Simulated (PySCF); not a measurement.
C4H10Ge.
Z-matrix (Å and degrees, PBE0-D3(BJ)/def2-SVP geometry), rows numbered from 1:
```
C 
C   1  1.5049
C   2  1.4961  1  120.79
C   2  1.5086  1  120.33  3   -71.34
Ge  4  1.9378  2  120.82  3   109.61
H   1  1.1018  2  111.30  3   -83.44
H   1  1.1014  2  110.98  3    36.48
H   1  1.1017  2  111.33  3   156.30
H   2  1.0972  1  114.14  3   144.36
H   3  1.0946  2  118.64  4  -108.76
H   3  1.0946  2  117.75  4   107.55
H   4  1.0962  2  115.13  3  -105.83
H   5  1.5422  4  111.19  2    86.91
H   5  1.5424  4  111.26  2  -151.93
H   5  1.5433  4  108.08  2   -32.57
```

Definitions: NICS(0) = −σiso at the ring centroid; NICS(1) = −σiso and NICS(1)zz = −σzz at ±1 Å along the ring normal z. Level: GIAO PBE0/pcSseg-1 (PySCF, non-relativistic, gas phase) on the PBE0-D3(BJ)/def2-SVP geometry, one conformer. Spin–orbit coupling is left out although an atom past zinc is present.

Ring bond lengths (Å), with Mayer bond orders in brackets: C2–C3 1.496 (0.94), C3–C4 1.509 (0.93), C4–C2 1.509 (0.89).

Q: What do the NICS probes read (ppm)?

A: 
| ring | type | NICS(0) | NICS(1), two faces | NICS(1)zz, two faces | rms pucker (Å) | centre to ring atoms, mean (Å) |
| --- | --- | --- | --- | --- | --- | --- |
| C2–C3–C4 | 3-membered carbocycle; formal bonds all single | -44.9 | -9.2 / -8.4 | -23.0 / -22.3 | 0.00 | 0.87 |

Q: What can be read from them?

A: 
- C2–C3–C4: mean NICS(1)zz -22.6 ppm, shielded. C2, C3, C4 have four or more neighbours, so the value isn't read as a sign of a π ring current. NICS(0) lies 36 ppm below the mean NICS(1).

Q: What field does 11.7 T along the ring normal induce along that normal at the second NICS(1) probe listed for ring C2–C3–C4, 1 Å off the ring?

A: NICSzz × B0 = -22.3 ppm × 11.7 T = -261 μT, against the applied field.

Q: List the ring angles and the Hirshfeld charges of the ring atoms.

A: 
- C2–C3–C4: C2 60.3° (-0.037 e), C3 60.3° (-0.092 e), C4 59.4° (-0.129 e); sum 180.0° against 180° for a flat convex ring.

Q: What are the shieldings of the ring atoms and their hydrogens in the same run (means over atoms taken as equivalent)?

A: 
```tsv
atoms	environment	σ isotropic (ppm)	principal values of the symmetric part, first atom (ppm)
C2	three-membered-ring carbon	171.2	138.8, 163.4, 211.5
C3	three-membered-ring carbon	172.1	145.2, 164.1, 206.9
C4	sp3 carbon bound to germanium	181.7	148.2, 178.1, 218.7
H9	methine hydrogen	30.80	23.3, 30.3, 38.9
H10	methylene hydrogen	30.87	24.6, 28.5, 39.5
H11	methylene hydrogen	30.92	25.1, 27.7, 40.0
H12	methine hydrogen	31.79	24.1, 29.7, 41.5
```

Q: How do the values depend on the level or the medium?

A: 
| level | NICS(0), C2–C3–C4 | mean NICS(1)zz, C2–C3–C4 |
| --- | --- | --- |
| PBE0/pcSseg-1, gas | -44.9 | -22.6 |
| wB97X-D/pcSseg-2, gas | -45.5 | -23.4 |
| PBE0/pcSseg-1, IEF-PCM dichloromethane | -45.2 | -22.7 |
| PBE0/pcSseg-1, IEF-PCM water | -45.2 | -22.8 |

The geometry is the same throughout; the continuum's cavity takes Bondi-type radii × 1.2.

Wall time of the runs with 15 atoms in the input: PBE0/pcSseg-1 NMR shielding (3 runs), 15 to 16 s each; wB97X-D/pcSseg-2 NMR shielding, 72 s. They ran on one thread of Arm Neoverse V2. The times give a sense of scale, and aren't a controlled comparison. The hosts were shared with other jobs, which can slow a run.
